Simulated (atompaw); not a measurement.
PBEsol PAW (atompaw) dataset for Sb, scalar-relativistic all-electron reference.

The input file (atompaw 4.2.0.5):

```
Sb 51
GGA-PBESOL scalarrelativistic loggrid 1500 logderivrange -3 5 201
5 5 4 0 0 0
5 1 3
0 0 0
c
c
c
c
v
c
c
c
v
c
c
2
1.90 1.55 1.80 1.05
y
4.35
n
y
2.15
n
y
0.05
n
bloechl sinc
3 0 troulliermartins
PWSCFOUT
UPFDX 0.0125d0 UPFXMIN -7.d0 UPFZMESH 51.d0
END
```

Command:

```bash
atompaw < Sb.input > Sb.log
```

Output (summary file):

```
[... start of the log left out ...]
 Completed calculations for Sb (SC)

 Exchange-correlation type: GGA, Perdew-Burke-Ernzerhof modified (PBEsol)

 Radial integration grid is logarithmic
 r0 =   1.7079462E-04 h =   8.7105254E-03   n =      1500 rmax =   8.0000000E+01

 Scalar relativistic calculation

 SCatom converged in   4 iterations
   nz     =  51.00
   delta  =       1.256641868056E-17

 Valence Electron Orbital energies:
  n  l      occupancy      energy
   5  0      2.0000000E+00 -9.4639301E-01
   5  1      3.0000000E+00 -3.5605914E-01

 Total energy
   Total                    :   -12957.25653790749857
   Valence                  :     -341.64442459294844

 PAW parameters:
       lmax =            2
         rc =    1.9062229661518404
        irc =         1071
   rc_shape =    1.5601185632443892
    rc_vloc =    1.8091476449335684
    rc_core =    1.0541509319627700

iter nodes cp cpmin cpmax 999 0 -9.9467987E+01 -1.0000000E+02 -7.5086784E+00
iter nodes del 999 0 -47.616068074179765
bsolv iter cp 1000 -99.498435199447243
iter nodes cp cpmin cpmax 1000 0 -9.9498435E+01 -1.0000000E+02 -7.5086784E+00
iter nodes del 1000 0 -47.599184860322168
terminating projector 1000
```

The run stopped because the iteration for the Blöchl projector did not settle.

The run took about 2.5 s on one core of a shared server CPU.
